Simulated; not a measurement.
A set of 12 reactions (redistribution), with CCSD(T)/CBS values in kJ/mol:

```
                                                                                               reaction     ΔE
                                 `F[SiH](S)[O][GaH2]` + `[SH][SbH2]` → `F[SiH](S)S` + `[GaH2][O][SbH2]`  123.9
                                `C[N]([SiH3])[GaH2]` + `CN[SiH2]CN` → `CN[SiH2][GaH2]` + `CN([SiH3])CN`   90.5
                                              `CBC[SiH2]S` + `C#CC[SiH3]` → `C#C[SiH2]S` + `CBCC[SiH3]`   16.7
                                `C[SiH](Cl)[SeH]` + `CC([SiH3])CO` → `OC[SiH](Cl)[SeH]` + `CC(C)[SiH3]`   38.5
                                `C[Si](F)(P)Cl` + `C[SiH](O)[SeH]` → `C[SiH](O)P` + `C[Si](F)(Cl)[SeH]`   11.1
                                          `ClC[SiH2]CCl` + `C[SiH](N)O` → `C[SiH2]CCl` + `N[SiH](O)CCl`   -5.5
`C#[C][Ge]([Cl])([Cl])[C]#C` + `C#C[Si](Cl)(Cl)Cl` → `C#[C][Ge]([Cl])([Cl])[Cl]` + `C#C[Si](Cl)(Cl)C#C`    5.8
                                  `C[Si](F)(P)Cl` + `C[SiH2][GaH2]` → `C[Si](C)(F)Cl` + `P[SiH2][GaH2]`  -21.0
   `C[N](C)[In]([Cl])[N](C)C` + `O[SiH2][SiH](S)Cl` → `C[N](C)[In]([SH])[N](C)C` + `O[SiH2][SiH](Cl)Cl`    1.6
            `[AlH2][C@@H]1O[Si@H]1Cl` + `C[S][SnH2][CH3]` → `[CH3][SnH2][AlH2]` + `CS[C@H]1O[Si@@H]1Cl`   51.6
                              `F[SiH2]S[SiH2]Cl` + `CB(C)[SiH2]F` → `F[SiH2]S[SiH2]F` + `CB(C)[SiH2]Cl`  -10.9
                    `[CH3][AlH][CH](F)S` + `C#C[O][Zn][CH3]` → `C#C[O][AlH][CH3]` + `[CH3][Zn][CH](F)S`  -52.0
```

Computed with an electronic-structure code on PBE0-D4/def2-TZVP structures; ΔE is electronic, products minus reactants. CBS: MP2 limit from def2 TZ/QZ plus the TZ coupled-cluster correction, frozen cores. DFT in def2-TZVPP. B3LYP here is the variant with VWN-RPA as its local correlation; programs differ in this. Elements past krypton have def2 core potentials. For Ga, Ge, In, Sb, Se, Sn outer-core shells are correlated without core-valence functions, which leaves a few kJ/mol of doubt a bond. Scalar relativity is left out up to krypton. Each species was taken in one conformer, which may not be the lowest. Close contacts that the SMILES don't draw, and that count in the energies: Ga···S 2.65 Å in `F[SiH](S)[O][GaH2]`; S···Al 2.59 Å in `[CH3][AlH][CH](F)S`.

Problem. Give the mean, mean absolute and largest difference (level minus CCSD(T)/CBS, kJ/mol) for: PBE-D4, PBE0-D4, B3LYP-D4, ωB97X-V, ωB97M-V, PBE, B3LYP, HF/def2-TZVPP, MP2/def2-TZVPP, SCS-MP2/def2-TZVPP, CCSD(T)/def2-TZVPP, HF/def2-QZVPP, MP2/def2-QZVPP, MP2/CBS(def2). (Estimate.)

Solution. Computed: 
```csv
level,mean,mean absolute,largest
PBE-D4,-2.4,6.2,-20.5
PBE0-D4,-1.1,5.1,-19.1
B3LYP-D4,-1.9,3.7,-9.9
ωB97X-V,-1.1,2.8,-10.2
ωB97M-V,-0.1,1.8,6.9
PBE,-3.3,6.3,-23.2
B3LYP,-3.4,4.3,-14.3
HF/def2-TZVPP,-2.1,3.3,-11.2
MP2/def2-TZVPP,1.0,1.5,6.9
SCS-MP2/def2-TZVPP,-0.1,1.0,4.1
CCSD(T)/def2-TZVPP,-0.3,1.0,-2.8
HF/def2-QZVPP,-2.0,3.3,-10.0
MP2/def2-QZVPP,1.2,1.8,8.6
MP2/CBS(def2),1.3,2.0,9.1
```

The largest T1 diagnostic in the set is 0.016, for `[GaH2][O][SbH2]` (customary mark 0.02).

CCSD(T)/CBS is a level of theory with its own doubt, and the functionals carry their triple-zeta basis error, so these figures describe this set and don't rank the functionals.

Wall-clock times of runs on species here (5 to 21 atoms): PBE-D4/def2-TZVPP single point (47 runs), 1.4 to 7.5 s each on 2 to 4 threads, plus one NVIDIA H100 GPU for 2 of the runs; B3LYP-D4/def2-TZVPP single point (47 runs), 2 to 15 s each on 2 to 4 threads, plus one NVIDIA H100 GPU for 2 of the runs; B97M-V/def2-TZVPP single point (39 runs), 3.4 to 20 s each on 2 to 4 threads, plus one NVIDIA H100 GPU for 2 of the runs; wB97M-V/def2-TZVPP single point (47 runs), 6 to 28 s each on 2 to 4 threads, plus one NVIDIA H100 GPU for 2 of the runs; PBE0-D4/def2-TZVP relaxation (47 runs), 9 s to 2.5 min each on 2 to 4 threads, plus one NVIDIA H100 GPU for 6 of the runs; PBE0-D4/def2-TZVP vibrational analysis (37 runs), 34 s to 5.4 min each on 2 to 4 threads, plus one NVIDIA H100 GPU for 3 of the runs. They ran on various AMD EPYC, Arm Neoverse and Intel Xeon processors (where recorded). Some hosts and some GPUs were shared with other jobs. The program was a development build.
